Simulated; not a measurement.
All-electron atom: Hs II in [Rn] 5f14 6d5 7s2 (the NIST ground configuration).

Method: scalar-relativistic Kohn-Sham, RPBE, spin-unpolarised, spherical densities, finite nucleus; Fermi nuclear charge, rms radius 5.97 fm (estimated from 0.836 A^(1/3) + 0.57 fm); computed with a radial shooting solver on a logarithmic mesh with Libxc functionals.

Energy parts (eV):
| part | energy |
|---|---|
| total | -1157189.86 |
| kinetic | 1486257.16 |
| electron-nucleus | -3042366.30 |
| Hartree | 416258.13 |
| exchange-correlation | -17338.84 |

Orbitals (lengths in bohr, moments of r in powers of bohr; r(max) is where P^2 peaks):
orbital  occ.  eigenvalue (eV)       <r^4>      <r^2>    r(max)
1s          2        -174139.5   7.842e-08  0.0001598  0.005803
2s          2        -34828.51   9.791e-06   0.002334   0.03682
2p          6        -26837.33  0.00001107   0.002340   0.03347
3s          2        -9240.222   0.0003465    0.01511    0.1059
3p          6        -7095.496   0.0004873    0.01764    0.1133
3d         10        -5689.032   0.0003890    0.01498   0.09360
4s          2        -2585.571    0.006527    0.06770    0.2348
4p          6        -1890.358     0.01018    0.08395    0.2598
4d         10        -1354.513     0.01240    0.09053    0.2623
4f         14        -841.7726     0.01162    0.08286    0.2220
5s          2        -647.8405     0.09800     0.2657    0.4707
5p          6        -419.4561      0.1748     0.3520    0.5347
5d         10        -228.2760      0.3117     0.4595    0.5903
5f         14         -52.9442       1.005     0.7533    0.6694
6s          2        -114.5485       1.936      1.170    0.9527
6p          6         -56.9307       5.119      1.864     1.159
6d          5         -14.0642       34.50      4.440     1.570
7s          2         -15.6003       87.53      7.622     2.278

The highest occupied level is 6d at -14.064 eV. The electron density at the nucleus is 2.824e+07 e/bohr^3 (large components only). For comparison, the ionisation energy in NIST's Atomic Spectra Database is 18.2 eV (semi-empirical). In exact Kohn-Sham theory the highest level is minus the ionisation energy, but local and semilocal functionals leave it too shallow, through self-interaction and a potential that decays too fast; potentials with the right tail come closer. The density falls to 0.001 e/bohr^3 at r = 4.31 bohr. Summed over all electrons, <r^2> = 71.77 bohr^2, which gives a Langevin (diamagnetic) susceptibility term of -56.8 x 10^-6 cm^3/mol.

Beside tabulated values, note that spin-unpolarised runs miss the spin-polarisation part of the exchange energy of open shells, and scalar-relativistic runs lack spin-orbit coupling.

Cost: the run behind this took 0.26 s of wall time on one thread (processor not recorded).
